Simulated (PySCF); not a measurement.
An EPR job on `CCc1[c]cc(F)cc1` [radical].

Computed with UKS B3LYP, pcH-1 on C F H, non-relativistic, mean-field spin-orbit, GIAO (PySCF 2.14.0). Geometry: GFN2-xTB. A driver script takes a list of jobs; this job's settings line and coordinates (Å) are shown.

Input:
```
{"job": {"kind": "epr", "basis": "pcH-1"}, "charge": 0, "multiplicity": 2}
C      2.519566     0.376705    -0.007403
C      1.506451    -0.645527    -0.526195
C      0.104091    -0.155190    -0.307744
C     -0.603197     0.544843    -1.247367
C     -1.860033     1.046064    -1.100891
C     -2.472447     0.820781     0.128799
F     -3.721322     1.289671     0.337186
C     -1.824725     0.127528     1.134530
C     -0.547429    -0.352764     0.913886
H      3.533398     0.019755    -0.173131
H      2.395269     1.326355    -0.522388
H      2.379235     0.545284     1.058172
H      1.671042    -0.810944    -1.591904
H      1.649187    -1.593754    -0.003889
H     -2.376741     1.593214    -1.873693
H     -2.325082    -0.030825     2.077346
H     -0.034261    -0.895887     1.694777
```

Problem. Give the output.

Solution. 
```
UKS, coarse grid
  cycle   1  E = -409.37669086  |g| = 4.26e-01
  cycle   2  E = -409.32711702  |g| = 5.72e-01
  cycle   3  E = -409.45002401  |g| = 9.35e-02
  cycle   4  E = -409.45344961  |g| = 4.86e-02
  cycle   5  E = -409.45466590  |g| = 1.43e-02
  cycle   6  E = -409.45477046  |g| = 4.22e-03
  cycle   7  E = -409.45478618  |g| = 2.10e-03
  cycle   8  E = -409.45479259  |g| = 1.14e-03
  cycle   9  E = -409.45479565  |g| = 4.69e-04
UKS, final grid
  cycle   1  E = -409.45483856  |g| = 4.38e-04
  cycle   2  E = -409.45483874  |g| = 5.42e-04
  cycle   3  E = -409.45483889  |g| = 1.57e-04
  cycle   4  E = -409.45483899  |g| = 1.48e-04
  cycle   5  E = -409.45483902  |g| = 3.89e-05
  cycle   6  E = -409.45483903  |g| = 1.26e-05
E = -409.45483903 Eh   <S^2> = 0.7570 (exact 0.7500)
g shifts (ppm)      1          2          3
  rmc          -168       -168       -168
  gc             29         14         13
  oz_so        -568         11        909
  total        -708       -143        754
hyperfine (MHz)  atom isotope    a_iso     a_fc   dipolar eigenvalues
    0   13C      -3.44      -3.44     -0.48     -0.29      0.77
    1   13C      23.55      23.55     -2.91     -2.61      5.52
    2   13C      15.27      15.27    -14.06     -2.15     16.21
    3   13C     393.94     393.94    -78.86    -62.12    140.98
    4   13C      17.62      17.62    -13.30     -1.76     15.07
    5   13C      69.72      69.72     -5.55     -1.22      6.77
    6   19F      29.68      29.68    -26.53     -9.51     36.05
    7   13C      -6.98      -6.98     -6.40      2.46      3.94
    8   13C      52.35      52.35     -6.00     -1.80      7.80
    9    1H       0.30       0.30     -0.98     -0.93      1.91
   10    1H       0.20       0.20     -2.43     -2.30      4.73
   11    1H       0.24       0.24     -1.33     -1.11      2.45
   12    1H      -2.67      -2.67     -5.15     -2.95      8.10
   13    1H      -1.69      -1.69     -2.32     -1.82      4.13
   14    1H      64.68      64.68     -6.70     -5.60     12.30
   15    1H       3.08       3.08     -1.56      0.34      1.22
   16    1H      24.73      24.73     -2.90     -2.22      5.12
```

rmc, gc and oz_so are the mass-correction, gauge-correction and orbital-Zeeman/spin–orbit parts of the g shift along its three principal axes; a_iso is the isotropic hyperfine coupling and a_fc its Fermi-contact part. Atoms in this output count from 0.

Problem. Get g_iso from the total shifts.

Solution. Their mean is -32 ppm; added to g_e = 2.002319 it gives 2.00229.

Problem. How far is ⟨S²⟩ from the pure-spin value?

Solution. S = 0.5 gives S(S+1) = 0.75; the run has 0.7570, 0.0070 more.

Summary of the converged run: ⟨S²⟩ 0.757; g_iso 2.0023.

One conformer (not necessarily the lowest) at the GFN2-xTB geometry, without solvent, vibrations or thermal averaging.

Problem. Estimate the wall time. Hardware: Arm Neoverse V1, one thread, shared host.

Solution. About 86 s.
Labels such as C1 count atoms from 1, the log's own numbers from 0.
